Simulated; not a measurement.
Reaction (formal hydrolysis of a Zn–N bond): `[NH2][Zn][N]([SiH3])[SiH3]` + H₂O → `[NH2][Zn][OH]` + `[SiH3]N[SiH3]`

Gas-phase electronic energies from the program, PBE0-D4/def2-TZVP geometries. CCSD(T)/CBS is the MP2 limit (def2-TZVPP, def2-QZVPP) plus CCSD(T) − MP2 in def2-TZVPP, frozen cores. This one scheme is used for every species. DFT in def2-TZVPP. Scalar relativity is left out up to krypton. One conformer a species, not always the lowest.

```csv
level,ΔE (kcal/mol)
BHLYP,-1.4
MP2/CBS(def2),2.0
```

(1) What does CCSD(T)/CBS give? (Best estimate.)

(2) What do rigid-rotor, harmonic-oscillator terms from PBE0-D4/def2-TZVP frequencies (298.15 K, 1 bar) make of the CCSD(T)/CBS value? (Best estimate.)

Largest T1 diagnostic among the species: 0.017.

## Answers

(1) The program gave: +1.7 kcal/mol. The listed levels differ from it by -3.1, 0.3 kcal/mol.

(2) Computed: ΔZPE = +0.8 kcal/mol, ΔH = +1.6 kcal/mol, ΔS = 17 J/(mol·K), ΔG = +0.4 kcal/mol. Modes under 50 cm⁻¹ make the entropy rough.

At CCSD(T), def2-SVP lies +3.4 kcal/mol from the extrapolated value and def2-TZVPP +0.4 kcal/mol. From r2SCAN to r2SCAN0 (25 % exact exchange), in def2-TZVPP and without D4, ΔE moves by +0.8 kcal/mol.

CCSD(T)/CBS has its own doubt, a few kJ/mol, so smaller differences from it don't rank the levels.

Wall-clock times of runs on species here (3 to 13 atoms): CCSD(T)/def2-SVP single point (2 runs), 0.15 to 3.7 s each on 2 threads; PBE0-D4/def2-TZVP vibrational analysis (4 runs), 0.8 s to 5.3 min each on 2 to 4 threads. The processor was Arm Neoverse V1 (where recorded). Some hosts were shared with other jobs. The program was a development build.
